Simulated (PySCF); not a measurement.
Potential energy curve for SMILES N[SiH3] (H₅NSi). The Si1–N5 bond (Si1 also carries H, H, H; N5 carries H, H) is varied alone, starting from the PBE0/def2-TZVP optimised geometry.

- RKS-B3LYP/6-31G* = restricted B3LYP/6-31G*, spherical d in PySCF
- RHF/6-31G* = restricted Hartree-Fock/6-31G*, spherical d (PySCF)
- UKS-B3LYP/6-31G* = unrestricted B3LYP/6-31G*, spherical d run with PySCF
- UCCSD(T) = CCSD(T) on UHF/cc-pVDZ, 6 core orbitals frozen run with PySCF

Energies relative to the lowest point of each curve near equilibrium, in kJ/mol; the last columns give the difference from UCCSD(T):

| R / Å | RKS-B3LYP/6-31G* | RHF/6-31G* | UKS-B3LYP/6-31G* | UCCSD(T) | RKS-B3LYP/6-31G* − UCCSD(T) | RHF/6-31G* − UCCSD(T) | UKS-B3LYP/6-31G* − UCCSD(T) |
|---|---|---|---|---|---|---|---|
| 1.37 | 340.9 | 344.4 | 340.9 | 366.5 | -25.6 | -22.1 | -25.6 |
| 1.47 | 148.5 | 147.6 | 148.5 | 165.1 | -16.6 | -17.5 | -16.6 |
| 1.55 | 62.6 | 60.6 | 62.6 | 73.3 | -10.7 | -12.8 | -10.7 |
| 1.63 | 17.5 | 15.8 | 17.5 | 23.3 | -5.8 | -7.5 | -5.8 |
| 1.69 | 2.7 | 2.0 | 2.7 | 5.4 | -2.7 | -3.4 | -2.7 |
| 1.72 | 0.0 | 0.0 | 0.0 | 1.3 | -1.3 | -1.3 | -1.3 |
| 1.76 | 0.4 | 1.5 | 0.4 | 0.0 | 0.4 | 1.5 | 0.4 |
| 1.83 | 9.6 | 13.1 | 9.6 | 6.9 | 2.8 | 6.3 | 2.8 |
| 1.89 | 24.2 | 30.1 | 24.2 | 19.8 | 4.3 | 10.3 | 4.3 |
| 1.98 | 53.6 | 63.9 | 53.6 | 47.6 | 6.0 | 16.2 | 6.0 |
| 2.14 | 118.1 | 137.4 | 118.1 | 110.8 | 7.3 | 26.6 | 7.3 |
| 2.32 | 195.3 | 226.8 | 195.3 | 187.9 | 7.4 | 38.9 | 7.4 |
| 2.61 | 308.8 | 363.4 | 308.8 | 305.6 | 3.2 | 57.8 | 3.2 |
| 2.86 | 386.8 | 464.5 | 372.6 | — | — | — | — |
| 3.08 | 439.3 | 539.5 | 396.9 | — | — | — | — |
| 3.43 | 497.6 | 633.6 | 410.8 | — | — | — | — |
| 3.83 | 539.0 | 710.5 | 415.5 | — | — | — | — |
| 4.26 | 566.3 | 767.5 | 417.8 | — | — | — | — |
| 4.61 | 580.7 | 800.8 | 419.0 | — | — | — | — |
| 5.21 | 596.0 | 840.0 | 420.1 | — | — | — | — |
| 6.05 | 606.6 | 872.7 | 420.5 | — | — | — | — |

RKS-B3LYP/6-31G* is furthest from UCCSD(T) at 1.37 (-25.6 kJ/mol, below); its mean absolute difference over the points is 7.2 kJ/mol.

RHF/6-31G* is furthest from UCCSD(T) at 2.61 (57.8 kJ/mol, above); its mean absolute difference over the points is 17.1 kJ/mol.

UKS-B3LYP/6-31G* is furthest from UCCSD(T) at 1.37 (-25.6 kJ/mol, below); its mean absolute difference over the points is 7.2 kJ/mol.

Dashes: no converged value, or the column stops at the first point that the program doubted or that broke a chosen test of continuity, which isn't proof of a fault.

The restricted form behind RKS-B3LYP/6-31G*, RHF/6-31G* keeps the bonding electrons paired and can't separate into open-shell fragments. The unrestricted determinant behind UKS-B3LYP/6-31G* is spin-contaminated at 2.86 to 6.05 Å (<S²> up to 1.0, against 0.00 for a pure singlet). The unrestricted determinant behind UCCSD(T) is spin-contaminated at 2.61 to 6.05 Å (<S²> up to 1.0, against 0.00 for a pure singlet).
